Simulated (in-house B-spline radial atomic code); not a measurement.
Checks on a self-consistent run for Bk⁸⁺, [Xe] 4f14 5d10 5f6 6s2 6p2 8g1. Method: Dirac-Hartree-Fock, average of configuration, Fermi nucleus of rms radius 5.81532 fm. Calculated with a radial B-spline atomic code at the basis-set limit.

```
orbital        q       ε (Eh)     <1/r>         <r²>  small-component weight
  1s1/2        2  -4876.17975   135.015  0.000224825                  0.1442
  2s1/2        2   -940.73779   34.5684   0.00327958                0.034375
  2p1/2        2   -908.07748   34.5198   0.00223575                0.034545
  2p3/2        4   -724.27462   24.2246    0.0033917                0.028552
  3s1/2        2   -248.37144   12.5071    0.0212313                0.011907
  3p1/2        2   -233.47581   12.4083    0.0189948                0.011865
  3p3/2        4   -190.13480   9.68822    0.0250174                0.010118
  3d3/2        4   -166.99067   9.57125    0.0186953               0.0099732
  3d5/2        6   -158.53620   9.05277    0.0202833               0.0095471
  4s1/2        2    -70.51157   5.35487    0.0972905               0.0043883
  4p1/2        2    -63.63447   5.24401     0.096501               0.0042881
  4p3/2        4    -51.89238   4.33951     0.121845               0.0036609
  4d3/2        4    -41.02340   4.15838     0.119649               0.0034347
  4d5/2        6    -38.89262   3.97656     0.127561               0.0032771
  5s1/2        2    -20.24054   2.38938     0.408102               0.0014467
  5p1/2        2    -17.36557   2.27703     0.438814               0.0013478
  5p3/2        4    -14.41504    1.9476     0.548811               0.0011293
  4f5/2        6    -24.55470   3.71641     0.117814                0.002912
  4f7/2        8    -23.98301   3.64843     0.121538               0.0028469
  5d3/2        4    -10.07863   1.74373      0.66012              0.00093928
  5d5/2        6     -9.62445   1.67344     0.704718              0.00088536
  5f5/2   2.5714     -4.95160   1.28816      1.14853              0.00055559
  5f7/2   3.4286     -4.88773   1.26488      1.18418              0.00053892
  6s1/2        2     -6.54840   1.08944      1.71555              0.00042765
  6p1/2  0.66667     -5.64361    1.0085      1.97121              0.00037736
  6p3/2   1.3333     -4.98233  0.881592      2.43274              0.00031073
  8g7/2  0.44444     -0.67501  0.171953      87.6236              2.7024e-05
  8g9/2  0.55556     -0.67530  0.171848      87.5581               2.699e-05
```

Electron-electron repulsion V_ee = 10976.0952 hartree.

Task: What total energy follows from the eigenvalues?

Result: The eigenvalues count the repulsion twice, so E = Σqε - V_ee = -21187.607 - 10976.095 = -32163.702 hartree; the run printed -32163.702.

Task: Does the Dirac virial theorem hold?

Result: For a point nucleus E = -2c²Σq·w, with w the small-component weight. Here Σq·w = 0.85528 and c = 137.0360, so the ratio E/(-2c²Σq·w) is 1.001289; the finite nucleus accounts for the departure from 1.

Task: What diamagnetic shielding (Lamb formula) and susceptibility (Langevin formula) do the radii give?

Result: σ = (α²/3)Σq<1/r> = 862.812/(3·137.036²) = 15315 ppm, and χ = -0.79199×10⁻⁶·Σq<r²> = -93.1×10⁻⁶ cm³/mol with Σq<r²> = 117.55 bohr². Both are non-relativistic formulas without the paramagnetism of open shells; for so heavy an element the full relativistic shielding is larger by tens of per cent and can be twice as large.

Time and hardware: the run behind this took 1.8 s of wall time on one thread (processor not recorded).
